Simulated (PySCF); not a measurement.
## A computed series [M(Cp)H2]−

Computed with PySCF 2.14.0, PBE0, def2-SVP on the ligands, density fitting, scalar-relativistic core potentials, no spin-orbit coupling, vacuum. Each member is relaxed from one template within its symmetry. Distances are means of the shortest metal–ligand contacts, charges and spins Mulliken's; removal energies are rigid, with the ligand's formal charge and no counterpoise, so too large; for an anion taken off a cation in vacuum most of it is the attraction of opposite charges, and multiply charged cations can part far more cheaply with an electron moved from ligand to metal. lcecp potentials hold a fixed number of 4f electrons in the core, out of states, spins and gaps. Ligands: Cp cyclopentadienyl.

Order these by the M–Cp distance, lowest first.
A. Dy, lcecp-0-SVP with ECP56
B. Sm, lcecp-0-SVP with ECP52
C. Nd, lcecp-0-SVP with ECP50

A (2.904), B (2.956), C (2.988).

What else do they give?


| metal | basis on the metal | point group | M–Cp (Å) | M–H (Å) | charge on M (e) | removal of one Cp (eV) | unstable modes (below −25 cm⁻¹) |
| --- | --- | --- | --- | --- | --- | --- | --- |
| Nd | lcecp-0-SVP with ECP50 | C1 | 2.988 | 2.366 | 0.18 | 3.01 | not given |
| Sm | lcecp-0-SVP with ECP52 | C1 | 2.956 | 2.333 | 0.16 | 3.04 | 1 (soft) |
| Dy | lcecp-0-SVP with ECP56 | C1 | 2.904 | 2.275 | 0.12 | 3.07 | 1 (soft) |

From Nd to Dy the M–Cp distance shrinks by 0.08 Å, the lanthanide contraction, and the energy to remove one Cp rises by 0.06 eV.

Members with unstable modes aren't minima as they stand: saddle points kept by symmetry or, where the modes are soft, flat surfaces and noise. One start shape was tried for each, so a minimum needn't be the lowest isomer. Oxidation states forced by the potential, rare, strongly oxidising or of another configuration in reality: [Nd(Cp)H2]−, [Dy(Cp)H2]−.

Cost: 11 timed runs behind this (inputs of 13 atoms) took 0.6 s to 16 min of wall time each (median 65 s), on 4 threads of Intel Xeon at 2.5 GHz (Skylake/Cascade Lake). The hosts were shared with other jobs.
